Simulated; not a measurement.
Species: Lr. Configuration: [Rn] 5f14 7s2 6d1 (not the ground configuration).

Method: Dirac Kohn-Sham, PBE, spin-unpolarised, spherical densities, finite nucleus; open shells fill j = l - 1/2 first; Fermi nuclear charge, rms radius 5.95 fm (estimated from 0.836 A^(1/3) + 0.57 fm); computed with a radial shooting solver on a logarithmic mesh with Libxc functionals.

Energy parts (hartree):
total: -37726.4981
kinetic: 49650.3864
electron-nucleus: -100614.9705
Hartree: 13832.5135
exchange-correlation: -594.4275

Orbitals (lengths in bohr, moments of r in powers of bohr; <r^-3> diverges for s and p1/2; r(max) is where P^2 peaks; r(90%) holds 90 % of the orbital's charge):
| orbital | occ. | eigenvalue (hartree) | r(max) | <r^-3> | r(90%) | small-component weight |
|---|---|---|---|---|---|---|
| 1s1/2 | 2 | -5631.860 | 0.006496 | - | 0.0215 | 1.67e-01 |
| 2s1/2 | 2 | -1100.191 | 0.04045 | - | 0.0753 | 4.03e-02 |
| 2p1/2 | 2 | -1067.208 | 0.02771 | - | 0.0643 | 4.06e-02 |
| 2p3/2 | 4 | -816.2071 | 0.03820 | 53710 | 0.0801 | 3.25e-02 |
| 3s1/2 | 2 | -287.2788 | 0.1151 | - | 0.183 | 1.40e-02 |
| 3p1/2 | 2 | -271.6805 | 0.1056 | - | 0.175 | 1.41e-02 |
| 3p3/2 | 4 | -212.1689 | 0.1261 | 14020 | 0.204 | 1.16e-02 |
| 3d3/2 | 4 | -187.6760 | 0.09607 | 2523 | 0.181 | 1.15e-02 |
| 3d5/2 | 6 | -176.5218 | 0.1013 | 1801 | 0.189 | 1.10e-02 |
| 4s1/2 | 2 | -77.75290 | 0.2550 | - | 0.381 | 5.32e-03 |
| 4p1/2 | 2 | -70.37806 | 0.2498 | - | 0.380 | 5.23e-03 |
| 4p3/2 | 4 | -54.01023 | 0.2882 | 3936 | 0.435 | 4.30e-03 |
| 4d3/2 | 4 | -42.41414 | 0.2746 | 681.2 | 0.435 | 4.08e-03 |
| 4d5/2 | 6 | -39.56208 | 0.2850 | 470.8 | 0.451 | 3.87e-03 |
| 4f5/2 | 6 | -24.28335 | 0.2364 | 123.9 | 0.440 | 3.53e-03 |
| 4f7/2 | 8 | -23.47726 | 0.2409 | 114.0 | 0.447 | 3.44e-03 |
| 5s1/2 | 2 | -18.15573 | 0.5157 | - | 0.755 | 1.89e-03 |
| 5p1/2 | 2 | -15.04087 | 0.5244 | - | 0.781 | 1.78e-03 |
| 5p3/2 | 4 | -10.69469 | 0.5998 | 1037 | 0.899 | 1.42e-03 |
| 5d3/2 | 4 | -6.14419 | 0.6308 | 155.6 | 0.996 | 1.19e-03 |
| 5d5/2 | 6 | -5.50797 | 0.6539 | 105.1 | 1.04 | 1.11e-03 |
| 6s1/2 | 2 | -2.56127 | 1.074 | - | 1.68 | 4.62e-04 |
| 6p1/2 | 2 | -1.61174 | 1.157 | - | 1.89 | 3.73e-04 |
| 6p3/2 | 4 | -0.93901 | 1.381 | 144.9 | 2.33 | 2.45e-04 |
| 5f5/2 | 6 | -0.46288 | 0.7558 | 15.78 | 1.55 | 6.37e-04 |
| 5f7/2 | 8 | -0.36557 | 0.7723 | 13.96 | 1.62 | 6.01e-04 |
| 7s1/2 | 2 | -0.18498 | 2.930 | - | 5.20 | 4.53e-05 |
| 7p1/2 | 0 | -0.06201 | 3.847 | - | 7.49 | 2.15e-05 |
| 6d3/2 | 1 | -0.05698 | 2.026 | 6.107 | 5.25 | 6.65e-05 |
| 6d5/2 | 0 | -0.03498 | 2.246 | 3.239 | 6.23 | 4.97e-05 |
| 7p3/2 | 0 | -0.03267 | 4.901 | 6.072 | 9.65 | 1.28e-05 |

The highest occupied level is 6d3/2 at -1.550 eV. The configuration is held as typed, so some empty levels lie below it. The electron density at the nucleus is 1.574e+07 e/bohr^3. The density falls to 0.001 e/bohr^3 at r = 5.00 bohr. Summed over all electrons, <r^2> = 88.27 bohr^2, which gives a Langevin (diamagnetic) susceptibility term of -69.9 x 10^-6 cm^3/mol.

Timing: the calculation behind this took 0.22 s on one thread (processor not recorded).
